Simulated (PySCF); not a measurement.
Species: oxepane, C₆H₁₂O.
Numbering: `[CH2:1]1[CH2:2][CH2:3][CH2:4][O:5][CH2:6][CH2:7]1` (hydrogens: H8, H9 on C1; H10, H11 on C2; H12, H13 on C3; H14, H15 on C4; H16, H17 on C6; H18, H19 on C7)

The closed-shell ground state was solved at several levels (PySCF, density fitting, gas phase, non-relativistic). Geometry: PBE0-D3(BJ)/def2-SVP, one conformer, isolated molecule.

| level | basis functions | total energy (Eh) | HOMO (eV) | LUMO (eV) | gap (eV) | dipole (D) |
| --- | --- | --- | --- | --- | --- | --- |
| PBE0/pcSseg-1 | 179 | -310.6706 | -7.11 | 1.41 | 8.52 | 1.33 |
| B3LYP/pcJ-1 | 309 | -311.0963 | -6.86 | 1.15 | 8.01 | 1.31 |

(1) Estimate the row for wB97X-D/def2-SVPD, a basis of 239 functions; the other rows only guide the guess.

(2) Over all these levels, which gives the widest orbital gap and which the narrowest?

(3) How far do the dipole and the HOMO energy spread over the levels?

Answers

(1) Total energy -310.7707 Eh, HOMO -9.08 eV, LUMO 2.38 eV, gap 11.46 eV, dipole 1.37 D.

(2) wB97X-D/def2-SVPD (range-separated hybrid) has the widest, 11.46 eV, and B3LYP/pcJ-1 (global hybrid, 20 % exact exchange) the narrowest, 8.01 eV. Functional and basis both differ between the two, so the spread mixes both effects.

(3) The dipole runs from 1.31 to 1.37 D (mean 1.34 D) and the HOMO from -9.08 to -6.86 eV.

Note: wB97X-D ran without an empirical dispersion term, which enters the total energy and its gradient alone.

Wall-clock times with 19 atoms in the input: PBE0/pcSseg-1 NMR shielding, 18 s; B3LYP/pcJ-1 indirect spin-spin coupling, 55 s; TDDFT wB97X-D/def2-SVPD, 61 s. They ran on one thread (processor not recorded). The times give a sense of scale, and aren't a controlled comparison.
